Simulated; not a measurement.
The gradient vanishes at this geometry of NbH5.

```xyz
6

Nb    -0.2743     0.0000     0.0000
H      0.5943     0.0000     1.5140
H      0.5943     0.0000    -1.5140
H      1.4369     0.0000     0.0000
H     -1.1757     1.5354     0.0000
H     -1.1757    -1.5354     0.0000
```
Charge 0, spin multiplicity 1.

Problem. A frequency calculation with PBE-D3(BJ)/def2-TZVP with def2 ECPs, restricted follows. What does it show?

Solution. First-order saddle, 85i cm⁻¹. Modes (cm⁻¹): 85i, 305, 542, 808, 854, 864 (the lowest ones). The lowest imaginary mode moves mainly H2, H3. Stepping along it and relaxing lowers the energy by 0.12 kcal/mol: the bonds are kept, in a shape that is five-coordinate with largest angles of 120° and 120° (that point against this one: sorted bond angles differing by up to 29°), and the point group is then C4v (minimum). The finite-difference Hessian keeps the D3 coordination weights fixed. Another start of this set ends 0.17 kcal/mol lower than the final point (five-coordinate with largest angles of 120° and 120°; that end against this one: sorted bond angles differing by up to 26°; Cs).
